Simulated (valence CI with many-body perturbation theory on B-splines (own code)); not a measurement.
# Hyperfine factors and g values of Bh57+

Calculated by configuration interaction combined with many-body perturbation theory (CI+MBPT): four valence electrons over a frozen Dirac-Fock core [Kr] 4d10, a basis of 7 s, 7 p, 7 d, 7 f, 4 g, 2 h functions for each j, with the one-electron correlation potential Σ1 (screened to all orders), the two-electron term Σ2, the three-electron term Σ3, Breit, model QED; selected single and double excitations, second order for the rest, scaled by the run's own slope (own B-spline code, finite nucleus).

No measured spectrum was set against this ion. As an estimate, large intervals hold to a few tenths of a per cent, small ones and those within an open d or f shell to about a per cent. The list stops below the first excitations out of the core. The start configuration was taken from a lighter ion of the sequence.

A/g_I is the dipole constant over the nuclear g factor μ/I (μ in nuclear magnetons, uniformly magnetised nucleus), B/Q the quadrupole constant per barn. Both hold the static response of the core; the bare values leave it out. Large factors of s and p1/2 electrons are usually good to 5 to 10 %; those of open d and f shells near neutrality can be off by tens of per cent, and small factors of p3/2, d and f electrons come from cancelling terms and can be off by a factor of two or in sign, in half-filled shells by more. B is blank for J = 1/2, where it vanishes, and for nearly pure S terms. Energies count from the lowest level. Levels with J = 0 are left out.

Levels are named by their leading jj configuration (3d3/2^4 stands for four electrons in 3d with j = 3/2), which in mixed levels can hold well under half, so a name can repeat and another be missing. Letters in brackets count levels of one name in rising energy.

```csv
Level,E (eV),g,A/g_I (MHz),A/g_I bare,B/Q (MHz/b),B/Q bare
(4f5/2^4) J=4,0.000,0.789,24700,24100,-19600,-17900
(4f5/2^4) J=2,6.861,0.850,23700,23700,16300,14800
(4f5/2^3 4f7/2) J=5 [a],29.557,0.945,18800,19000,-13700,-12500
(4f5/2^3 4f7/2) J=4 [a],33.431,0.942,19800,20100,-17900,-16000
(4f5/2^3 4f7/2) J=1 [a],35.212,0.274,46500,43700,3720,3320
(4f5/2^3 4f7/2) J=6 [a],35.880,0.960,18700,19000,-41.7,-171
(4f5/2^3 4f7/2) J=7,36.757,0.975,18400,18800,13600,12000
(4f5/2^3 4f7/2) J=3 [a],37.091,0.938,20100,20400,-17400,-15600
(4f5/2^3 4f7/2) J=8,37.343,0.987,18100,18600,27700,24500
(4f5/2^3 4f7/2) J=2 [a],37.586,0.783,25700,25100,-7820,-6890
(4f5/2^3 4f7/2) J=3 [b],38.537,1.069,14200,15000,20000,18000
(4f5/2^3 4f7/2) J=2 [b],40.297,1.275,7200,9150,-7990,-7550
(4f5/2^3 4f7/2) J=5 [b],42.908,1.038,15800,16600,4270,3380
(4f5/2^3 4f7/2) J=4 [b],47.075,1.099,13500,14500,25500,22600
(4f5/2^3 4f7/2) J=1 [b],50.347,1.491,-3910,-1410,6720,5970
(4f5/2^3 4f7/2) J=4 [c],53.696,1.065,14900,15800,7720,6790
(4f5/2^3 4f7/2) J=6 [b],53.881,1.036,16200,17000,28400,25100
(4f5/2^3 4f7/2) J=5 [c],57.636,1.083,14800,15900,44300,39800
(4f5/2^3 4f7/2) J=3 [c],57.770,1.122,12400,13500,4290,3670
(4f5/2^3 4f7/2) J=2 [c],57.909,1.226,7650,9130,20300,18300
(4f5/2^2 4f7/2^2) J=6 [a],62.834,1.017,15800,16300,-7420,-6790
(4f5/2^2 4f7/2^2) J=7 [a],66.426,1.042,15400,16100,2710,2220
(4f5/2^2 4f7/2^2) J=8 [a],67.908,1.053,15300,16100,13900,12100
(4f5/2^2 4f7/2^2) J=4 [a],68.814,0.994,17800,18300,-17400,-15500
(4f5/2^2 4f7/2^2) J=5 [a],69.069,1.076,13600,14400,-6660,-6230
(4f5/2^2 4f7/2^2) J=2 [a],69.953,0.977,18000,18300,3180,2700
(4f5/2^2 4f7/2^2) J=3 [a],70.446,0.960,18500,18800,-13200,-11900
(4f5/2^2 4f7/2^2) J=1 [a],71.812,1.003,17500,18100,-2340,-2170
(4f5/2^2 4f7/2^2) J=2 [b],72.156,1.319,3740,5590,2210,1970
(4f5/2^2 4f7/2^2) J=9,72.296,1.028,16000,16700,39700,35500
(4f5/2^2 4f7/2^2) J=8 [b],73.009,1.007,16800,17300,21100,19100
(4f5/2^2 4f7/2^2) J=4 [b],73.529,1.200,8610,9930,4740,3860
(4f5/2^2 4f7/2^2) J=5 [b],74.813,1.029,16600,17300,-5460,-4900
(4f5/2^2 4f7/2^2) J=6 [b],74.820,1.025,16200,16800,260,205
(4f5/2^2 4f7/2^2) J=2 [c],75.023,0.721,29100,28400,1520,1620
(4f5/2^2 4f7/2^2) J=4 [c],75.548,1.080,12700,13300,16900,15200
(4f5/2^2 4f7/2^2) J=3 [b],76.198,1.148,10400,11400,10600,9500
(4f5/2^2 4f7/2^2) J=7 [b],76.268,1.031,16300,17100,12700,11400
```

Timing: the calculation behind this took 2.2 min on one thread of Intel Xeon at 2.3 GHz. The host was shared, so the time is rough.
